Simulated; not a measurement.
Question: The curium ion Cm75+, configuration [Ar] 3d3. All-electron calculation, non-relativistic Kohn-Sham, LDA (Slater exchange, Perdew-Wang correlation), spin-unpolarised, spherical densities, point nucleus; relativity is left out, which matters for an element this heavy. Program: a radial shooting solver on a logarithmic mesh with Libxc functionals. Some entries of the table are withheld. Estimate them.

| orbital | occ. | eigenvalue (hartree) | <r^2> (bohr^2) |
|---|---|---|---|
| 1s | 2 | -4253.798 | 0.0003314 |
| 2s | 2 | (1) | 0.004992 |
| 2p | 6 | -901.7233 | (2) |
| 3s | 2 | (3) | 0.02716 |
| 3p | 6 | -362.3246 | 0.02440 |
| 3d | 3 | -348.5437 | 0.01791 |

Answer: 
(1) 2s eigenvalue (hartree): -921.4262
(2) 2p <r^2> (bohr^2): 0.003655
(3) 3s eigenvalue (hartree): -370.6242

The calculation behind this needed 0.05 s of wall time on one thread (processor not recorded).
